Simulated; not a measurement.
Task: Coulomb parameter of the 6d shell of the rutherfordium ion Rf+ in the model configuration [Rn] 5f14 6d2 7s1, as a second difference U = [E(n + 0.5) + E(n - 0.5) - 2 E(n)] / (0.5)^2 with all orbitals relaxed. "Bare": the charge of the atom changes with n. "Screened": the 7s shell takes up the change at fixed total charge, which measures U(6d,6d) + U(7s,7s) - 2 U(6d,7s). Method: scalar-relativistic Kohn-Sham, PBEsol, spin-unpolarised, spherical densities, point nucleus; computed with a radial shooting solver on a logarithmic mesh with Libxc functionals. Estimate both.

Result: U(bare) = 7.736 eV, U(screened by 7s) = 0.203 eV, against the Slater integral F0(6d,6d) = 9.847 eV with frozen orbitals.

Cost: 5 timed runs behind this needed 0.2 to 0.23 s of wall time each (median 0.2 s), on one thread (processor not recorded).
